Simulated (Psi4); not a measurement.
Psi4 was given this input:
```
memory 2 GB

molecule mol {
0 6
Cl    0.000000    0.000000    0.000000
}

set {
  basis def2-svp
  reference uhf
}

energy('mp2')
print_variables()
```

What is the computed total energy (Psi4 1.11 with MP2/def2-SVP)?

-915.813639 Ry

Give the number of basis functions at the level MP2/def2-SVP.

18

Predict the SCF-reference <S^2> from MP2/def2-SVP.

8.750

Give the MP2 correlation energy at the level MP2/def2-SVP.

-0.0884 Eh

These values belong to a sextet, a highly excited state of the chlorine atom, whose ground state is a doublet. The SCF solution isn't shown to be the lowest sextet either.
